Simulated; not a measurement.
The cluster W₂C₂. Total charge 0; singlet. Geometry PBE0-D4/def2-TZVP, basis def2-TZVP.

```xyz
4

W    -0.5480    0.7595   -0.7640
W    -0.2753    0.7187    1.4588
C     0.4069   -0.8504   -1.0224
C     0.4164   -0.6277    0.3277
```

```tsv
run	HOMO (eV)	LUMO (eV)
A	-7.17	-0.92
B	-4.64	-2.79
C	-3.59	-3.46
D	-4.25	-3.15
E	-3.76	-3.26
```

In the def2 sets W takes a core potential; there is no spin–orbit coupling. LC-ωPBE has ω = 0.4 bohr⁻¹. HSE06 is defined as in plane-wave codes, on full-range PBE exchange. No other spin state of charge 0 was run. Another isomer (quintet) lies 1.10 eV lower at PBE0-D4/def2-TZVP; other spin states weren't run for this one.

Q: The runs used HSE06, LC-ωPBE, PBE, PBE0, r2SCAN. Estimate which is which.

A: A LC-ωPBE (range-separated); B PBE0 (25 % exact exchange); C PBE (0 % exact exchange); D HSE06 (range-separated); E r2SCAN (0 % exact exchange). Exact exchange lowers occupied and raises empty levels; among semilocal functionals meta-GGAs tend to open the gap a little, and such runs are hard to tell apart. The gap grows from 0.13 eV (PBE) to 6.25 eV (LC-ωPBE). The restricted singlet is unstable towards broken spin symmetry in Hartree–Fock (as tested in another run); at LC-ωPBE/def2-TZVP, PBE0-D4/def2-TZVP, PBE-D4/def2-TZVP, HSE06-D4/def2-TZVP and others this wasn't settled.

Timing: 5 timed runs behind this (inputs of 4 atoms) took 2.1 to 4.9 s of wall time each (median 3.4 s), on 4 threads of Arm Neoverse V1. Among them: PBE-D4/def2-TZVP single point, 2.2 s; PBE0-D4/def2-TZVP single point, 3.6 s; LC-wPBE/def2-TZVP single point, 4.9 s. Each time covers all that its run computed. The hosts were shared, so the times are rough. The program was a development build.
